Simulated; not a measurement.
Reaction (ligand exchange at the Si–C bond): `N[SiH2]C(F)S` + `N=C(F)S` → `N=C(F)S[SiH2]N` + `FCS`

Gas-phase electronic energies from the program, PBE0-D4/def2-TZVP geometries. CCSD(T)/CBS is the MP2 limit (def2-TZVPP, def2-QZVPP) plus CCSD(T) − MP2 in def2-TZVPP, frozen cores. Functionals use def2-TZVPP. Each species was taken in one conformer, which may not be the lowest.

CCSD(T)/CBS gives -73.6 kJ/mol.

(1) Another level gave -72.2 kJ/mol. Which?
A. BHLYP/def2-TZVPP
B. HF/def2-TZVPP
C. BLYP/def2-TZVPP
D. LDA (SPW92)/def2-TZVPP

(2) What do rigid-rotor, harmonic-oscillator terms from PBE0-D4/def2-TZVP frequencies (298.15 K, 1 bar) make of the CCSD(T)/CBS value? (Best estimate.)

Largest T1 diagnostic among the species: 0.014.

Results:

(1) C. BLYP -72.2, BHLYP -77.8, LDA (SPW92) -62.7, HF/def2-TZVPP -84.5 kJ/mol.

(2) The calculation gave: ΔZPE = +7.7 kJ/mol, ΔH = -65.8 kJ/mol, ΔS = 2 J/(mol·K), ΔG = -66.4 kJ/mol. Modes under 50 cm⁻¹ make the entropy rough.

From BLYP to BHLYP (50 % exact exchange), in def2-TZVPP and without D4, ΔE moves by −5.7 kJ/mol. In def2-TZVPP, CCSD(T) changes the Hartree–Fock value by +10.9 kJ/mol (the triples alone add +1.1 kJ/mol) and MP2 changes it by +7.6 kJ/mol. Leaving LDA and LC-ωPBE aside and taking each functional with its dispersion term where it has one, the values, not all of them listed here, spread over 8.0 kJ/mol, from PBE-QIDH to BLYP-D4. LDA lies +8.4 kJ/mol from PBE without D4.

CCSD(T)/CBS has its own doubt, a few kJ/mol and more with outer-core shells, so smaller differences from it don't rank the levels.

Wall-clock times of runs on species here (6 to 11 atoms): BLYP-D4/def2-TZVPP single point (4 runs), 1.1 to 4.3 s each; PBE0-D4/def2-TZVPP single point (4 runs), 1.2 to 5.5 s each; PBE0-D4/def2-TZVP relaxation (4 runs), 11 to 74 s each; PBE0-D4/def2-TZVP vibrational analysis (4 runs), 33 s to 6.3 min each. They ran on 2 to 4 threads of various AMD EPYC, Arm Neoverse and Intel Xeon processors (where recorded). Some hosts were shared, and the program was a development build.
